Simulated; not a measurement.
`BN(C)C` and `[BH2][Sb]([CH3])[CH3]` differ in one element.

PBE0-D4/def2-TZVP geometries, multiplicity 1.

Elements past krypton have def2 core potentials.

```json
{"property": "HOMO–LUMO gap (PBE0/def2-TZVPP) / eV", "`BN(C)C`": "7.60"}
{"property": "HOMO energy (PBE/def2-TZVPP) / eV", "`BN(C)C`": "-6.22"}
{"property": "HOMO–LUMO gap (PBE/def2-TZVPP) / eV", "`BN(C)C`": "5.46"}
{"property": "LUMO energy (PBE0/def2-TZVPP) / eV", "`BN(C)C`": "0.17"}
{"property": "LUMO energy (PBE/def2-TZVPP) / eV", "`BN(C)C`": "-0.76"}
{"property": "HOMO energy (ωB97M-V/def2-TZVPP) / eV", "`BN(C)C`": "-9.75"}
```

(1) What does the change do to each property? (Estimate.)

Answers

(1) The program gave:
| property | `[BH2][Sb]([CH3])[CH3]` | shift |
| --- | --- | --- |
| HOMO–LUMO gap (PBE0/def2-TZVPP) / eV | 4.27 | -3.33 |
| HOMO energy (PBE/def2-TZVPP) / eV | -5.41 | 0.81 |
| HOMO–LUMO gap (PBE/def2-TZVPP) / eV | 2.48 | -2.98 |
| LUMO energy (PBE0/def2-TZVPP) / eV | -2.06 | -2.23 |
| LUMO energy (PBE/def2-TZVPP) / eV | -2.94 | -2.18 |
| HOMO energy (ωB97M-V/def2-TZVPP) / eV | -8.35 | 1.40 |

With PBE0 the HOMO rises by 1.11 eV and the LUMO falls by 2.23 eV, so the gap narrows by about 3.34 eV. PBE moves the HOMO by 0.81 eV and ωB97M-V by 1.40 eV.

Spin–orbit coupling is left out; it splits and shifts lone-pair levels of the heavy atoms by tenths of an eV.

Positive LUMOs are unbound, so they and the gaps depend on the basis.

Wall times of runs on species here (12 atoms): PBE0-D4/def2-TZVPP single point (2 runs), 3 to 6 s each on 2 to 4 threads; wB97M-V/def2-TZVPP single point (2 runs), 11 to 23 s each on 2 to 4 threads; PBE0-D4/def2-TZVP relaxation (2 runs), 27 to 36 s each on 2 to 4 threads; PBE0-D4/def2-TZVP vibrational analysis, 5 min on 2 threads. The processor was AMD EPYC 7R43 (where recorded). Some hosts were shared with other jobs. The program was a development build.
